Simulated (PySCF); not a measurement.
A side-by-side comparison of computed properties.

First species: C9H9PS.
SMILES: `C[P@]1(=S)C=Cc2ccccc21`

Second species: C7H7NOS.
Geometry (GFN2-xTB, Å), atoms numbered from 1 in this order:
```xyz
17
C7H7NOS angstrom
C     -3.040    0.585   -0.879
C     -2.261   -0.195   -0.142
C     -0.810   -0.118   -0.043
C     -0.049    0.534   -0.949
O      1.299    0.631   -0.904
C      1.943    0.016    0.111
N      3.298    0.122    0.016
C      1.278   -0.675    1.076
C     -0.138   -0.784    1.065
S     -0.949   -1.605    2.251
H     -2.658    1.384   -1.492
H     -4.108    0.454   -0.885
H     -2.698   -0.957    0.491
H     -0.446    1.048   -1.810
H      3.661    0.815   -0.617
H      3.844   -0.090    0.832
H      1.828   -1.154    1.870
```

Levels: PBE0/pcSseg-1 for dipole moment, HOMO energy, LUMO energy and HOMO–LUMO gap; GFN2-xTB for rotational constant A and rotational constant C. Geometries: GFN2-xTB. Each structure is a single optimised conformer of the isolated species, non-relativistic unless stated. Electronic properties by PySCF.

The conformers computed, where there is a choice (atom-mapped SMILES and torsion angles):
- `[CH2:1]=[CH:2][c:3]1[cH:4][o:5][c:6]([NH2:7])[cH:8][c:9]1=[S:10]`: C1–C2–C3–C4 -18°, H–N7–C6–O5 15°, H–N7–C6–O5 164°

| property | column X | column Y |
| --- | --- | --- |
| dipole moment | 6.47 D | 4.86 D |
| HOMO energy | -5.69 eV | -6.40 eV |
| LUMO energy | -1.68 eV | -1.93 eV |
| HOMO–LUMO gap | 4.01 eV | 4.47 eV |
| rotational constant A | 1.653 GHz | 1.549 GHz |
| rotational constant C | 0.609 GHz | 0.569 GHz |

**Question.** Which column belongs to which species?

**Answer.** Column X is the second species and column Y the first. The first has 20 atoms and 94 electrons, the second 17 and 80.

**Question.** How does each property change from the first species to the second?

**Answer.** dipole moment +1.61 D; HOMO energy +0.71 eV; LUMO energy +0.25 eV; HOMO–LUMO gap -0.46 eV; rotational constant A +0.104 GHz; rotational constant C +0.040 GHz.

On the first: The dipole matches unit charges of opposite sign 1.01 Å apart (1 e·Å = 4.8032 D). A dipole of 4.86 D is allowed in C1, and pure rotational transitions are dipole-allowed.

On the second: In atomic units the dipole is 2.54 e·bohr (1 au = 2.5417 D). A dipole of 6.47 D is allowed in C1, and pure rotational transitions are dipole-allowed.

Cost: of two timed runs behind this (PBE0/pcSseg-1 NMR shielding; inputs of 17 to 20 atoms), the shorter needed 79 s of wall time and the longer 2 min, on one thread of Arm Neoverse V1 or Intel Xeon at 2.7 GHz. The hosts were shared with other jobs.
